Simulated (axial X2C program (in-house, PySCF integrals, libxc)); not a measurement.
## Curves of AcBr⁺ from open-shell CI on f0 s1 d(πδ)0

Calculated with an axial X2C code built on PySCF integrals: two-component X2C with atomic mean-field Coulomb and Gaunt terms, basis Ac dyall-v3z, Br dyall-v3z (cores contracted in-house). Orbitals come from Hartree–Fock averaged over the configuration Ac f0 s1 d(πδ)0; CI then distributes these electrons over the f, s, d(πδ) shells of Ac.

Scan along the bond; masses Ac 227.028 u, Br 78.918 u. Energies in cm⁻¹ from the lowest point; levels are followed by energy order within each Ω. Lowest level at 2.757 Å: 100% s1.

```
R (Å)  (1)Ω=1/2  (1)Ω=3/2  (1)Ω=5/2  (2)Ω=1/2  (2)Ω=3/2
2.564      2153      9028     10428     13528     15491
2.661       458      7016      8461     11110     13026
2.757         0      6260      7747     10017     11896
2.867       537      6476      8010      9914     11760
2.978      1871      7510      9089     10685     12504
3.102      3970      9301     10926     12236     14033
3.253      7032     12024     13701     14725     16503
```

Task: Fit the curves (1)Ω=1/2, (1)Ω=3/2, (1)Ω=5/2, (2)Ω=1/2, (2)Ω=3/2 near their minima.

Result: From the open-shell CI curves, Te from the lowest:

```csv
level,Te (cm⁻¹),Re (Å),ωe (cm⁻¹)
(1)Ω=1/2,0,2.754,234.4
(1)Ω=3/2,6220,2.787,223.9
(1)Ω=5/2,7720,2.782,225.5
(2)Ω=1/2,9833,2.821,217.9
(2)Ω=3/2,11691,2.825,217.5
```

Without dynamic correlation distances can be off by several hundredths of an Å (long for ionic bonds, short for multiple bonds) and the wavenumbers are rough.

There is no dynamic correlation: spin–orbit spacings and, for f shells, spacings inside one term are the most reliable numbers, splittings between terms come out too wide, and energies between configurations are not reliable, so the lowest level need not be the ground state of the molecule. At most 6 roots were kept for each Ω > 0 (twice that for Ω = 0) within 2.2 eV of the lowest, so higher up levels can be missing between those listed; levels with Ω > 0 are doubly degenerate and listed once, Ω = 0 levels singly. Some active spinors are only partly of the character that their shell is named for, so the shell names and counts are nominal. States that fill the shells left empty in the average are placed too high.

Run times: 9 timed runs behind this (inputs of 2 atoms) needed 2 to 36 s of wall time each (median 2.7 s), on one thread of Intel Xeon 6975P-C (Granite Rapids). The hosts were shared, so the times are rough.
